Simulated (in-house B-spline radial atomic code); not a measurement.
Orbital energies and mean radii along the 21-electron series, configuration 1s2 2s2 2p6 3s2 3p6 3d3/2(3). The effective charge is n√(-2ε), a non-relativistic measure. Computed with an all-electron radial atomic-structure program (B-spline basis): Dirac-Hartree-Fock, jj configuration that fills j = l - 1/2 first, finite nuclei.

| ion | Z | energy of 3p3/2 (Eh) | mean radius of 3p3/2 (bohr) | energy of 2s1/2 (Eh) | mean radius of 2s1/2 (bohr) | energy of 3d3/2 (Eh) | mean radius of 3d3/2 (bohr) | energy of 3p1/2 (Eh) | mean radius of 3p1/2 (bohr) | effective charge of 3p3/2 |
| --- | --- | --- | --- | --- | --- | --- | --- | --- | --- | --- |
| Hf51+ | 72 | -183.07 | 0.19823 | -536.99 | 0.079136 | -173.18 | 0.17088 | -194.85 | 0.1861 | 57.404 |
| Ta52+ | 73 | -189.68 | 0.19491 | -556.03 | 0.077721 | -179.6 | 0.16791 | -202.23 | 0.18264 | 58.431 |
| W53+ | 74 | -196.41 | 0.1917 | -575.49 | 0.076343 | -186.15 | 0.16504 | -209.77 | 0.17927 | 59.459 |
| Re54+ | 75 | -203.26 | 0.18859 | -595.39 | 0.074998 | -192.82 | 0.16225 | -217.48 | 0.176 | 60.487 |
| Os55+ | 76 | -210.24 | 0.18557 | -615.73 | 0.073685 | -199.61 | 0.15956 | -225.36 | 0.17281 | 61.516 |
| Ir56+ | 77 | -217.34 | 0.18264 | -636.52 | 0.072404 | -206.52 | 0.15694 | -233.41 | 0.16972 | 62.546 |
| Pt57+ | 78 | -224.56 | 0.17979 | -657.77 | 0.071152 | -213.55 | 0.1544 | -241.64 | 0.1667 | 63.577 |
| Au58+ | 79 | -231.9 | 0.17702 | -679.5 | 0.069929 | -220.7 | 0.15194 | -250.04 | 0.16377 | 64.608 |
| Hg59+ | 80 | -239.37 | 0.17433 | -701.7 | 0.068734 | -227.98 | 0.14955 | -258.62 | 0.16091 | 65.64 |
| Tl60+ | 81 | -246.96 | 0.17172 | -724.39 | 0.067564 | -235.38 | 0.14723 | -267.38 | 0.15812 | 66.673 |
| Pb61+ | 82 | -254.68 | 0.16918 | -747.58 | 0.06642 | -242.9 | 0.14497 | -276.33 | 0.1554 | 67.707 |
| Bi62+ | 83 | -262.52 | 0.1667 | -771.28 | 0.0653 | -250.55 | 0.14277 | -285.47 | 0.15275 | 68.741 |
| Po63+ | 84 | -270.49 | 0.16429 | -795.5 | 0.064203 | -258.32 | 0.14063 | -294.8 | 0.15015 | 69.776 |
| At64+ | 85 | -278.58 | 0.16194 | -820.26 | 0.063128 | -266.22 | 0.13855 | -304.33 | 0.14762 | 70.813 |
| Rn65+ | 86 | -286.8 | 0.15966 | -845.54 | 0.062076 | -274.24 | 0.13653 | -314.05 | 0.14515 | 71.85 |
| Fr66+ | 87 | -295.15 | 0.15743 | -871.4 | 0.061043 | -282.39 | 0.13455 | -323.98 | 0.14273 | 72.888 |
| Ra67+ | 88 | -303.62 | 0.15526 | -897.83 | 0.06003 | -290.67 | 0.13263 | -334.12 | 0.14036 | 73.927 |

(1) How does the screening of 3p3/2 change?

Results:

(1) Z less the effective charge goes from 14.60 at Z = 72 to 14.07 at Z = 88; as the effective charge is taken from the energy by the non-relativistic formula, relativistic binding enters this too.

Run times: 17 timed runs behind this took 0.19 to 0.31 s of wall time each (median 0.29 s), on one thread (processor not recorded).
